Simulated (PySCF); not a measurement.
# Cm⁵⁵⁺ (curium, charge +55) across methods

[Kr] 4d5, high-spin 6S determinant. All numbers are calculated (PySCF 2.14, the non-relativistic Hamiltonian (point nucleus), in an even-tempered Gaussian basis (17 s from 7.7 bohr⁻², ratio 2.5; 11 p from 10 bohr⁻², ratio 2.5; 8 d from 10 bohr⁻², ratio 2.5; 4 f from 45 bohr⁻², ratio 2.7; 3 g from 67 bohr⁻², ratio 2.7)). The B2PLYP total includes its PT2 part (frozen core); its orbital energies are those of the SCF part.

| method | E (hartree) | mean ε 4p α (eV) | mean ε 4p β (eV) | mean ε 4d α (eV) | Σ⟨r²⟩ (bohr²) | ⟨S²⟩ |
| --- | --- | --- | --- | --- | --- | --- |
| UHF | -26115.62089 | -3634.4 | -3588.5 | -3385.6 | 1.857 | 8.750 |
| B2PLYP | -26117.52 | -3605.1 | -3572.6 | -3366.7 | 1.856 | 8.750 |
| PBE0 | -26117.11 | -3587.9 | -3563.2 | -3355.6 | 1.855 | 8.750 |
| LDA | -26105.48 | -3570.3 | -3554.0 | -3344.3 | 1.856 | 8.750 |
| r2SCAN | -26117.47 | -3580.4 | -3556.5 | -3348.1 | 1.857 | 8.750 |
| r2SCANh | -26117.53 | -3585.9 | -3559.9 | -3352.0 | 1.857 | 8.750 |

Estimate the same row for PBE.

E (hartree) = -26116.78; mean ε 4p α (eV) = -3571.8; mean ε 4p β (eV) = -3553.9; mean ε 4d α (eV) = -3344.9; Σ⟨r²⟩ (bohr²) = 1.855; ⟨S²⟩ = 8.750.

A non-relativistic calculation at this Z misses sizeable relativistic shifts. Spin-orbit coupling, which splits the p, d and f shells strongly at this Z, is absent. Spin-orbit coupling is strong in this species (close to jj coupling), so the high-spin LS determinant is a model state, not a physical level.
